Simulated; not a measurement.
All-electron atom: Rf XIII in [Rn] 5f6.

All-electron calculation, Dirac Kohn-Sham, BLYP, spin-unpolarised, spherical densities, finite nucleus; open shells fill j = l - 1/2 first; Fermi nuclear charge, rms radius 5.95 fm (estimated from 0.836 A^(1/3) + 0.57 fm). Program: a radial shooting solver on a logarithmic mesh with Libxc functionals.

Energy parts (hartree):
| part | energy |
|---|---|
| total | -38670.9973 |
| kinetic | 51325.8648 |
| electron-nucleus | -102718.3546 |
| Hartree | 13318.6073 |
| exchange-correlation | -597.1148 |

Orbitals (lengths in bohr, moments of r in powers of bohr; r(90%) holds 90 % of the orbital's charge):
orbital  occ.  eigenvalue (hartree)      <r^2>   <1/r>  r(90%)  small-component weight
1s1/2       2             -5783.211  0.0001814   155.8  0.0212                1.71e-01
2s1/2       2             -1141.731   0.002613   40.68  0.0741                4.13e-02
2p1/2       2             -1108.324   0.001736   40.87  0.0632                4.17e-02
2p3/2       4             -844.0234   0.002888   26.31  0.0792                3.32e-02
3s1/2       2             -305.7093    0.01705   14.53   0.180                1.44e-02
3p1/2       2             -289.8553    0.01506   14.48   0.172                1.44e-02
3p3/2       4             -227.0433    0.02105   10.61   0.202                1.19e-02
3d3/2       4             -202.1613    0.01555   10.51   0.179                1.18e-02
3d5/2       6             -190.4964    0.01710   9.848   0.187                1.12e-02
4s1/2       2             -89.70407    0.07718   6.228   0.374                5.49e-03
4p1/2       2             -82.18422    0.07562   6.131   0.373                5.40e-03
4p3/2       4             -64.80245     0.1006   4.807   0.429                4.43e-03
4d3/2       4             -52.99388    0.09689   4.637   0.428                4.21e-03
4d5/2       6             -49.98414     0.1043   4.402   0.444                3.99e-03
4f5/2       6             -34.44974    0.09209   4.176   0.431                3.65e-03
4f7/2       8             -33.59231    0.09541   4.088   0.439                3.56e-03
5s1/2       2             -27.78410     0.3051   2.869   0.735                2.00e-03
5p1/2       2             -24.56412     0.3205   2.765   0.757                1.90e-03
5p3/2       4             -19.77934     0.4199   2.264   0.865                1.53e-03
5d3/2       4             -15.01250     0.4816   2.070   0.938                1.33e-03
5d5/2       6             -14.28111     0.5164   1.979   0.971                1.25e-03
6s1/2       2             -10.21440      1.174   1.353    1.43                6.55e-04
6p1/2       2              -9.01610      1.310   1.270    1.52                5.92e-04
5f5/2       6              -8.70112     0.7085   1.644    1.17                9.03e-04
5f7/2       0              -8.54925     0.7316   1.613    1.19                8.77e-04
6p3/2       4              -7.79074      1.682   1.079    1.72                4.80e-04
6d3/2       0              -6.13475      2.172  0.9406    1.96                3.82e-04
6d5/2       0              -5.96293      2.300  0.9098    2.02                3.65e-04
7s1/2       0              -5.20852      3.815  0.7277    2.55                2.59e-04

The highest occupied level is 6p3/2 at -212.00 eV. The configuration is held as typed, so some empty levels lie below it. For comparison, the ionisation energy in NIST's Atomic Spectra Database is 244 eV (theoretical). In exact Kohn-Sham theory the highest level is minus the ionisation energy, but local and semilocal functionals leave it too shallow, through self-interaction and a potential that decays too fast; potentials with the right tail come closer. The density falls to 0.001 e/bohr^3 at r = 2.46 bohr.

Beside tabulated values, note that spin-unpolarised runs miss the spin-polarisation part of the exchange energy of open shells.

Cost: the calculation behind this needed 0.25 s (wall time) on one thread (processor not recorded).
